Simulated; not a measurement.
The numbers below are computed, except where a source is named.
Kinetic energies: the exact non-interacting value of the Kohn-Sham orbitals and orbital-free approximations, as 100 (|E| - |E exact|)/|E exact|, negative where the magnitude is too small. Species: Ne9+ 1s1; Md48+ [Kr] 4d10 4f7; C3+ [He] 2s1; Rb [Kr] 5s1; Mn [Ar] 3d5 4s2. Level of theory: non-relativistic Kohn-Sham, r2SCAN, spin-polarised, spherical densities, point nucleus; meta-GGA in the generalised Kohn-Sham scheme (a radial shooting solver on a logarithmic mesh with Libxc functionals). Every spin shell is full or empty, so the densities are truly spherical. Functionals are evaluated on that one density, not self-consistently.

exact (hartree): Ne9+ 50.0001; Md48+ 30586.6; C3+ 34.7240; Rb 2938.53; Mn 1150.06
Thomas-Fermi: Ne9+ -8.25; Md48+ -4.50; C3+ -9.85; Rb -5.80; Mn -6.60
von Weizsacker: Ne9+ 0.00; Md48+ -65.41; C3+ -5.41; Rb -54.05; Mn -47.25
TF + vW: Ne9+ +91.75; Md48+ +30.08; C3+ +84.74; Rb +40.15; Mn +46.15
TF + vW/9: Ne9+ +2.87; Md48+ -0.66; C3+ +0.66; Rb -0.69; Mn -0.74
TF + vW/5: Ne9+ +11.75; Md48+ +2.41; C3+ +9.07; Rb +3.39; Mn +3.95
LC94: Ne9+ +2.35; Md48+ +0.02; C3+ +0.46; Rb +0.07; Mn +0.01
APBEK: Ne9+ +2.19; Md48+ +0.04; C3+ +0.41; Rb +0.14; Mn +0.11
Perdew 92: Ne9+ +2.89; Md48+ -0.65; C3+ +0.68; Rb -0.68; Mn -0.73
Thakkar: Ne9+ +2.54; Md48+ -0.81; C3+ +0.67; Rb -0.46; Mn -0.36
Pearson: Ne9+ -2.23; Md48+ -0.85; C3+ -3.86; Rb -1.02; Mn -1.31
LKT: Ne9+ +62.76; Md48+ +15.60; C3+ +56.07; Rb +21.59; Mn +25.49
DePristo-Kress: Ne9+ +3.06; Md48+ -0.20; C3+ 0.00; Rb -0.05; Mn -0.07

Run times: 5 timed runs behind this needed 0.08 to 0.32 s of wall time each (median 0.26 s), on one thread (processor not recorded).
